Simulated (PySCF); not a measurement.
## Finite-field polarisability of I⁻ (iodine, charge -1)

[Xe], closed-shell 1S. All numbers are calculated (PySCF 2.14, scalar relativity through the core potential, in def2-TZVPPD with the def2 core potential (28 electrons)). Frozen: 4s2 4p6 4d10. Energy changes in a uniform field (μhartree):

```tsv
axis	F (au)	HF	MP2	CCSD	CCSD(T)
x	0.0019	-104.879	-110.828	-110.631	-112.517
x	0.0038	-419.684	-443.522	-442.745	-450.308
```

**Question.** Derive α along x at CCSD(T) from the two fields.

**Answer.** With ΔE = −αF²/2 − γF⁴/24, α = −(16 ΔE(F) − ΔE(2F))/(6F²) = 62.33 bohr³.

**Question.** And the mean polarisability at each level?

**Answer.** HF 58.10, MP2 61.39, CCSD 61.28, CCSD(T) 62.33 bohr³.

The polarisability of an anion needs two sets of diffuse s and p functions; this basis lacks them, so these values show the method and not the converged property.
